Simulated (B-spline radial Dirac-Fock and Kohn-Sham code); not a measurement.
## The Og atom: differential elastic cross section for electrons at 73.5 keV

Method: relativistic (Dirac) partial waves in the static field of the Dirac-Fock atom with Furness-McCarthy exchange, without polarisation or absorption potentials. Computed with a radial atomic solver.

```tsv
θ (°)	dσ/dΩ (a₀²/sr)	Sherman function
0	1030	0.000
10	0.629	0.003
20	0.0705	-0.009
30	0.0190	-0.032
40	0.00682	-0.002
50	0.00294	0.126
60	0.00151	0.303
70	0.000942	0.367
80	0.000702	0.206
90	0.000600	-0.112
100	0.000563	-0.437
110	0.000560	-0.663
120	0.000575	-0.761
130	0.000601	-0.749
140	0.000630	-0.660
150	0.000658	-0.523
160	0.000681	-0.359
170	0.000696	-0.182
180	0.000701	0.000
```

The total elastic cross section is 1.57 a₀², the first transport cross section 0.0156 a₀² and the second, weighted with (3/2) sin²θ, 0.0296 a₀². The mean deflection is ⟨1 − cos θ⟩ = 0.00994, and 0.24 % of the collisions scatter beyond 90°.

On this grid of angles the cross section has a minimum near 110°.
